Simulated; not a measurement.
Level of theory: CAM-B3LYP-D3(BJ)/def2-SVP // PBE-D3(BJ)/def2-SVP. Isolated molecules, 0 K electronic values unless said otherwise. One relaxed conformer stands for a flexible species; it need not be the lowest.  In the def2 sets, heavy atoms carry core potentials.

Reference species: football cage [(HSn)11(trifluoromethylSn)O14(OH)6]2+, six-coordinate site (charge +2, multiplicity 1).

```json
{
  "HOMO–LUMO gap": "7.97 eV",
  "HOMO": "-14.60 eV",
  "LUMO": "-6.63 eV"
}
```

Changed species: football cage [(HSn)11(allylSn)O14(OH)6]2+, six-coordinate site (Y = allyl; the reference has Y = trifluoromethyl).

Task: Give the shifts of the HOMO–LUMO gap, HOMO and LUMO.

Result: the HOMO–LUMO gap falls by 1.51 eV, to 6.46 eV; the HOMO increases by 1.70 eV, to -12.90 eV; the LUMO rises by 0.19 eV, to -6.44 eV.
